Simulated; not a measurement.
Reactions of `[F][AlH][Br]`.

Computed with an electronic-structure code on PBE0-D4/def2-TZVP structures; ΔE is electronic, products minus reactants. CCSD(T)/CBS adds triple-zeta CCSD(T) − MP2 to the extrapolated MP2 energy (def2 sets, frozen cores). This one scheme is used for every species, atoms too. Functionals use def2-TZVPP. Open shells (•) are unrestricted, without spin–orbit coupling. Spin–orbit coupling would lower the free atoms: a little for F. Bonds to Br are less sure, by a few kJ/mol each and by 10 to 20 or more in all where they break to atoms, as the def2 sets lack core-valence functions. Scalar relativity is left out up to krypton. Each species was taken in one conformer, which may not be the lowest.

```tsv
reaction	RPA@PBE/def2-TZVPP (eV)	MP2/CBS(def2) (eV)	ωB97M-V (eV)	HF/CBS(def2) (eV)
`[F][AlH][Br]` + CH₃OH → `C[O][AlH][F]` + HBr	0.17	0.28	0.23	0.28
`[F][AlH][Br]` + CH₃SH → `C[S][AlH][F]` + HBr	0.54	0.59	0.57	0.74
`[F][AlH][Br]` + CH₃OH → `C[O][AlH][Br]` + H–F	0.44	0.42	0.46	0.55
`[F][AlH][Br]` → `[AlH][Br]`• + F•	6.22	7.29	6.86	5.16
`[F][AlH][Br]` + H₂ → `[AlH2][Br]` + H–F	1.67	1.80	1.73	1.67
`[F][AlH][Br]` + H–F → `[F][AlH][F]` + HBr	-0.31	-0.20	-0.26	-0.29
```

Task: Give the CCSD(T)/CBS values in the same order. (Best estimate.)

Result: Computed: 0.26, 0.57, 0.44, 6.95, 1.73, -0.23 eV.

Largest T1 diagnostic: 0.013, for `[F][AlH][F]`.

Wall times of runs on species here (2 to 8 atoms): PBE0-D4/def2-TZVPP single point (12 runs), 0.05 to 4.3 s each; PBE0-D4/def2-TZVP vibrational analysis (12 runs), 0.15 s to 2.5 min each. They ran on 2 to 4 threads of various AMD EPYC, Arm Neoverse and Intel Xeon processors (where recorded). Some hosts were shared, and the program was a development build.
